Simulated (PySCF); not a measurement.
Several orderings of computed values.

Species are written as SMILES; each is one conformer at its optimised geometry, gas phase, non-relativistic unless stated. Electronic properties by PySCF.

Dipoles, sizes and rotational constants follow the conformer. The torsions of the flexible species, by atom-mapped SMILES:
- `[CH2:1]=[CH:2][CH2:3][C@H:4]([C:5]#[N:6])[SiH2:7][O:8][SiH3:9]`: C1–C2–C3–C4 -121°, C2–C3–C4–C5 -63°, C3–C4–Si7–O8 178°, C4–Si7–O8–Si9 -42°
- `[CH3:1][CH2:2][C@:3]([F:4])([CH2:5][SiH3:6])[SiH2:7][F:8]`: C1–C2–C3–F4 -178°, C2–C3–C5–Si6 159°, C2–C3–Si7–F8 92°
- `[CH3:1]/[CH:2]=[C:3](\[C:4](=[O:5])[Cl:6])[CH:7]([CH3:8])[CH3:9]`: C2–C3–C4–O5 -121°, C2–C3–C7–C8 -126°
- `[CH3:1][CH:2]([CH3:3])[C@@H:4]1[CH2:5][C@H:6]1[C:7](=[O:8])[Cl:9]`: C1–C2–C4–C5 150°, C5–C6–C7–O8 29°
- `[CH3:1][C:2]1([CH3:3])[CH2:4][C@:5]1([CH3:6])[C:7](=[O:8])[Cl:9]`: C4–C5–C7–O8 -12°
- `[CH2:1]=[C:2]([C:3](=[O:4])[Cl:5])[C:6]([CH3:7])([CH3:8])[CH3:9]`: C1–C2–C3–O4 -144°, C1–C2–C6–C7 107°
- `[CH3:1][S:2][c:3]1[n:4][cH:5][c:6]([SiH3:7])[cH:8][p:9]1`: C1–S2–C3–N4 0°
- `[O:1]=[C:2]([Cl:3])[c:4]1[cH:5][cH:6][c:7]([C:8]([F:9])([F:10])[F:11])[cH:12][cH:13]1`: O1–C2–C4–C5 0°, C6–C7–C8–F9 -150°
- `[CH3:1]/[N:2]=[CH:3]/[c:4]1[cH:5][n:6][cH:7][o:8]1`: N2–C3–C4–C5 0°

The conformers of `C=C(F)[C@H]1CC[S@](=O)CC1` and `CO/C=P/N1CCCC1` aren't listed.

Question: Rank by HOMO–LUMO gap, lowest first (PBE0/pcSseg-1 at GFN2-xTB geometries).
A. `CSC1=PC=C([SiH3])C=N1`
B. `C=CC[C@H](C#N)[SiH2]O[SiH3]`
C. `CC[C@@](F)([SiH2]F)C[SiH3]`
D. `C/C=C(\C(=O)Cl)C(C)C`
E. `CC(C)[C@@H]1C[C@H]1C(=O)Cl`
F. `C=C(C(=O)Cl)C(C)(C)C`
G. `C=C(F)[C@H]1CC[S@](=O)CC1`
H. `CC1(C)C[C@]1(C)C(=O)Cl`

Answer: A (4.42 eV), D (6.12 eV), F (6.24 eV), G (6.86 eV), H (7.14 eV), E (7.49 eV), B (7.72 eV), C (8.26 eV).

Question: Rank by dipole moment, lowest first (PBE0/pcSseg-1 at GFN2-xTB geometries).
A. `C/N=C/c1cnco1`
B. `CC(C)[C@@H]1C[C@H]1C(=O)Cl`
C. `C/C=C(\C(=O)Cl)C(C)C`
D. `CC1(C)C[C@]1(C)C(=O)Cl`
E. `ClC(=O)c1ccc(cc1)C(F)(F)F`
F. `CC[C@](F)(C[SiH3])[SiH2]F`
G. `CSc1ncc([SiH3])cp1`

Answer: E (1.09 D), F (1.41 D), G (1.80 D), A (2.48 D), C (3.20 D), D (3.64 D), B (3.82 D).

Question: Rank by HOMO energy, highest first (PBE0/pcSseg-1 at GFN2-xTB geometries).
A. `FC(F)(F)c1ccc(cc1)C(=O)Cl`
B. `CSc1ncc([SiH3])cp1`
C. `[SiH2]([C@](F)(CC)C[SiH3])F`
D. `CO/C=P/N1CCCC1`
E. `CC1(C)C[C@]1(C)C(=O)Cl`

Answer: D (-6.12 eV), B (-6.39 eV), E (-8.07 eV), C (-8.26 eV), A (-8.57 eV).

Question: By how much do the two ends of that ranking differ?

Answer: By 2.45 eV, between `CO/C=P/N1CCCC1` and `O=C(Cl)c1ccc(C(F)(F)F)cc1`.

Question: Rank by smallest rotational constant, highest first (GFN2-xTB).
A. `C/N=C/c1cnco1`
B. `O=C(Cl)C1=CC=C(C(F)(F)F)C=C1`
C. `Cc1pcc[p-]1`
D. `CC(C)[C@@H]1C[C@H]1C(=O)Cl`

Answer: C (1.551 GHz), A (1.006 GHz), D (0.618 GHz), B (0.277 GHz).

Timing: 12 timed runs behind this (PBE0/pcSseg-1 NMR shielding; inputs of 11 to 21 atoms) took 30 s to 2.8 min of wall time each (median 43 s), on one thread of various Arm Neoverse and Intel Xeon processors (where recorded). Some hosts were shared, so the times are rough.
